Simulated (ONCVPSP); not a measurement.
## Building the ONCV potential for silicon (PBE, scalar-relativistic).

Si, optimised norm-conserving Vanderbilt (ONCV), made with ONCVPSP 4.0.1 (PBE, scalar-relativistic). Core [Ne], reference 3s2 3p1 (charge +1). Waves: 3s: rc 1.35 bohr, ncon 5, nbas 9, qcut 5.5 1/bohr, 2 projectors, debl 3.2 Ha; 3p: rc 2.15 bohr, ncon 4, nbas 8, qcut 4.6 1/bohr, 2 projectors, debl 1 Ha. Local part: polynomial inside 0.95 bohr (lpopt 5, dvloc0 1 Ha). Core correction: Teter function, fcfact 3, rcfact 1.15.

All-electron outer shells of the reference configuration (PBE, scalar-relativistic, ld1.x):

| shell | level (eV) | outermost node (bohr) | outermost maximum (bohr) |
| --- | --- | --- | --- |
| 2s | -149.00 | 0.15 | 0.45 |
| 2p | -105.08 | – | 0.39 |
| 3s | -19.03 | 0.72 | 1.75 |
| 3p | -11.66 | 0.71 | 2.04 |

Question: Does this generation succeed?

Answer: No. ONCVPSP 4.0.1 stopped with "optimize: ERROR ps0norm > uunorm, code will stop": the continuity conditions at rc already need more norm inside rc than the all-electron wave has, so norm conservation cannot be met. It happened in the s channel.

The ONCVPSP run behind this lasted 0.23 s of wall time on one thread (processor not recorded).
